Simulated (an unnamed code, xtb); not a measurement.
C2H7CuSi: where a starting geometry ends

The starting geometry of this gas-phase singlet has its atoms placed at random.

```xyz
11

C    -0.4758    2.5790   -0.6193
C     0.6713    1.3825    0.8223
Cu    0.3633   -1.3873    1.0278
Si   -0.7307    0.2500   -1.3226
H    -1.3527   -0.4344    0.1733
H    -1.2317   -1.9313   -0.0685
H    -2.1331   -1.0138   -0.6847
H     0.1556   -1.1454   -0.5073
H     2.0542   -0.0786    0.3636
H     0.5381    0.1929    0.6437
H    -1.1577    1.4882   -0.7832
```

Task: Guess where an optimisation with r2SCAN-D4/def2-SVP ends from this start.

Result: It ends as a structure with H5 bridging Cu3 and Si4, H6 bridging H7 and Cu3, H7 bridging Cu3 and H6, H8 bridging Cu3 and Si4, given below by its coordinates. Distances that change by over a tenth: C1–H11 (1.30 → 1.10 Å), Cu3–H6 (2.01 → 1.63 Å), Cu3–H8 (1.57 → 2.02 Å), H6–H7 (1.43 → 0.84 Å). Contacts that open: Cu3–H10 (1.64 → 3.07 Å), Si4–H11 (1.42 → 2.64 Å). Contacts that close: C1–C2 (2.20 → 1.38 Å), C1–Cu3 (4.38 → 2.05 Å), C1–Si4 (2.45 → 1.96 Å), C2–Cu3 (2.79 → 2.26 Å), C2–H9 (2.06 → 1.10 Å), Cu3–Si4 (3.07 → 2.39 Å), Cu3–H5 (2.14 → 1.81 Å), Cu3–H7 (3.05 → 1.62 Å).

The energy falls by 18.66 eV over 28 steps:

```tsv
step	E − E(last) (eV)
1	18.658
4	10.567
7	5.323
10	2.990
13	2.203
16	1.496
19	0.635
22	0.131
25	0.005
28	0.000
```

Final geometry (Å):

```xyz
11

C    -0.1666    1.2057   -0.2065
C     0.7053    0.7082    0.7337
Cu   -0.8450   -0.7275   -0.0674
Si   -0.4768    0.5744   -2.0323
H    -1.8196   -0.1660   -1.4883
H    -1.0111   -1.8877    1.0705
H    -1.4293   -2.1690    0.4023
H     0.3084   -0.7610   -1.7219
H     1.4812   -0.0213    0.4604
H     0.7839    1.1344    1.7429
H    -0.8295    2.0116    0.1516
```

From the same start GFN2-xTB ends elsewhere, in pieces: C2H2 + CuH3 + H2Si.

From so rough a start the end depends on the optimiser's path, so another program may land elsewhere. The end wasn't checked by frequencies. Run with the unnamed code, 48 s on 2 threads of Intel(R) Xeon(R) 6975P-C (Granite Rapids), on a shared host.
